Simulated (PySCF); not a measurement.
B(H)3(OH2) (BH₅O), SMILES B.O (of its parts, which are bonded in the computed structure), neutral, multiplicity 1.

Geometry optimised at B3LYP-D3(BJ)/def2-TZVP.

Method: B3LYP-D3(BJ)/def2-TZVP (PySCF).

Harmonic, unscaled wavenumbers; measured fundamentals usually lie a few per cent lower.

Problem. Give all harmonic wavenumbers and intensities. (Estimate from the structure and the level; the computed values follow.)

Solution. 
```
mode  ν (cm⁻¹)  IR (km/mol)  moving atoms (share of kinetic energy)
----  --------  -----------  --------------------------------------
1          163         41.8                                  H 98 %
2          438         94.1                          B 53 %, O 42 %
3          588        171.8                                  H 92 %
4          635          0.9                                  H 99 %
5          932         57.7                          H 82 %, B 10 %
6         1008         15.0                          H 82 %, B 10 %
7         1184         20.2                           H 91 %, B 9 %
8         1193        126.6                          H 89 %, B 10 %
9         1195         10.6                           H 91 %, B 9 %
10        1627         98.8                                  H 93 %
11        2478         63.1                                  H 98 %
12        2547        204.9                          H 90 %, B 10 %
13        2577        207.5                          H 89 %, B 11 %
14        3747         52.9                                  H 96 %
15        3842        130.5                                  H 92 %
```
